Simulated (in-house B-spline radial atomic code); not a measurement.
A run on an ion of nuclear charge 66 with 66.3 electrons that did not converge. Method: scalar-relativistic (X2C) wB97X, spin-polarised, spherical fractional occupations, Fermi nucleus of rms radius 5.2218 fm; computed with a B-spline radial code for spherical atoms.

Command:
```bash
python run_scf.py task.json out
```
Settings (nuclear radius in fm, mass in u):
```
Z                66
configuration    [Xe] 4f10.3 6s2
hamiltonian      x2c
method           wb97x
spin_polarised   True
nucleus          fermi
rms_radius       5.2218
atomic_mass      163.92918
speed_of_light   137.035999084
```

First and last ten iterations of the last attempt (damped for 15 steps, keeping 80 % of the old Fock matrix, then DIIS):
```
 iter        energy (Eh)    residual
    1      -12103.105793    7.84e-01
    2      -12108.732086    1.38e+00
    3      -12132.278506    8.90e-01
    4      -12145.049433    5.51e-01
    5      -12151.529378    3.56e-01
    6      -12154.583168    2.34e-01
    7      -12155.928289    1.59e-01
    8      -12156.502092    1.04e-01
    9      -12156.756932    6.91e-02
   10      -12156.883231    5.41e-02
  111      -12156.101006    1.26e-01
  112      -12156.648157    8.07e-02
  113      -12157.015261    2.44e-02
  114      -12152.711097    1.98e-01
  115      -12152.672046    2.00e-01
  116      -12152.695114    1.99e-01
  117      -12152.735892    1.98e-01
  118      -12152.653594    2.00e-01
  119      -12152.609930    2.01e-01
  120      -12152.647292    2.00e-01
 not converged after 120 iterations
```

The smallest residual met was 1.6e-02; the threshold is about 7e-07. No energy from this run should be used. Cost of the run: 37 s on 1 thread of Arm Neoverse V1, with other jobs on the host.
